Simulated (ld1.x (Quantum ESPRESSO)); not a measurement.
**Transferability test, PAW potential for Mo**

```
Element                 : molybdenum (Mo)
Generator               : ld1.x (Quantum ESPRESSO) 7.5
Type                    : PAW
Functional              : LDA (PZ)
Relativity              : scalar-relativistic
Frozen core             : [Ar] 3d10
Valence charge          : 14
Reference configuration : 4s2 4p6 4d5 5s0.5 5p0.5
Partial waves           : 4s (bound): rcut 1.45, rcutus 1.55 bohr; 5s (bound): rcut 1.45, rcutus 1.55 bohr; 4p (bound): rcut 1.65, rcutus 1.85 bohr; 5p (bound): rcut 1.65, rcutus 1.85 bohr; 4d (bound): rcut 1.95, rcutus 2.40 bohr; 4d channel at 0.55 Ry: rcut 1.95, rcutus 2.40 bohr
Local potential         : all-electron potential smoothed inside 1.95 bohr (lloc = -1)
Core correction         : Bessel-smoothed model core inside 0.85 bohr
Augmentation charge     : PSQ, inside the norm-conserving radii
```

Energies are relative to the spin-unpolarised reference configuration 4s2 4p6 4d5 5s0.5 5p0.5; without spin polarisation the order of configurations can differ from experiment. Spin-polarised rows fill each open shell by Hund’s rule, majority spin first.

Its overlap operator is not positive definite in a basis up to 400 Ry (lowest eigenvalue s -60.94), so the file is unfit for use: the generalised eigenproblem breaks down once the basis is large enough, and its test numbers describe a broken file.

```tsv
valence configuration	charge	ΔE all-electron (eV)	error AE − PS (meV)
4s2 4p6 4d5 5s1 5p0	0	-1.599	+0.2
4s2 4p6 4d5 5s0 5p0	+1	5.587	-1.1
4s2 4p6 4d4 5s0 5p0	+2	21.290	+5.0
4s2 4p6 4d2 5s0 5p0	+4	87.948	+0.8
4s2 4p6 4d4 5s1 5p0	+1	6.664	+2.0
4s2 4p6 4d4 5s2 5p0	0	-1.460	+0.6
4s2 4p5 4d5 5s1 5p0	+1	42.493	-32
4s2 4p6 4d5 5s0.5 5p0.5 (spin-polarised)	0	-3.804	-6.3
4s2 4p6 4d5 5s1 5p0 (spin-polarised)	0	-5.522	-5.8
```

Levels in the configuration 4s2 4p6 4d5 5s1 5p0 (spin-polarised):

```csv
level,all-electron (eV),pseudo (eV)
4s up,-64.896,-64.881
4p up,-39.164,-39.154
4d up,-4.653,-4.649
5s up,-4.838,-4.838
4s down,-62.486,-62.479
4p down,-36.527,-36.524
```

The ghost test of this file was not conclusive.

Cost: the run behind this needed 4.5 s on one thread (processor not recorded).
